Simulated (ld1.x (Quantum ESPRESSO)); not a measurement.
**Configuration tests for phosphorus (P) (PAW)**

ld1.x (Quantum ESPRESSO) 7.5 input, shortened:

```
&input
   title='P', zed=15., rel=1, dft='PBE', iswitch=3,
   config='[Ne] 3s2 3p3 3d-2'
 /
 &inputp
   pseudotype=3, lpaw=.true., tm=.true., lloc=-1, rcloc=0.75,
   nlcc=.true., rcore=0.40,
   which_augfun='BESSEL', rmatch_augfun=0.70
 /
5
2S  1  0   2.00   0.00  0.75  0.80  0.0
3S  2  0   2.00   0.00  0.75  0.80  0.0
2P  2  1   6.00   0.00  0.70  0.75  0.0
3P  3  1   3.00   0.00  0.70  0.75  0.0
3D  3  2  -2.00   0.35  0.65  0.90  0.0
 &test
   configts(1)='2s2 2p6 3s2 3p3'
 /
```

Energies are relative to the spin-unpolarised reference configuration 2s2 2p6 3s2 3p3; without spin polarisation the order of configurations can differ from experiment.

Its overlap operator is not positive definite in a basis up to 400 Ry (lowest eigenvalue s -0.01), so the file is unfit for use: the generalised eigenproblem breaks down once the basis is large enough, and its test numbers describe a broken file.

| valence configuration | charge | ΔE all-electron (eV) | error AE − PS (meV) |
| --- | --- | --- | --- |
| 2s2 2p6 3s2 3p2 | +1 | 9.730 | 0.0 |
| 2s2 2p6 3s2 3p1 | +2 | 28.877 | 0.0 |
| 2s2 2p6 3s2 3p0 | +3 | 58.616 | -0.4 |
| 2s2 2p6 3s1 3p0 | +4 | 110.621 | -2.1 |
| 2s2 2p5 3s2 3p3 | +1 | 140.321 | -15 |
| 2s2 2p6 3s2 3p2.5 | +0.5 | 3.775 | 0.0 |
| 2s2 2p6 3s1 3p3 | +1 | 18.850 | -0.2 |

Levels in the configuration 2s2 2p6 3s2 3p2.5:

| level | all-electron (eV) | pseudo (eV) |
| --- | --- | --- |
| 2s | -178.997 | -178.992 |
| 2p | -129.507 | -129.502 |
| 3s | -18.429 | -18.429 |
| 3p | -9.665 | -9.664 |

The ghost test of this file was not conclusive.

Run time: the run behind this took 1.6 s on one thread (processor not recorded).
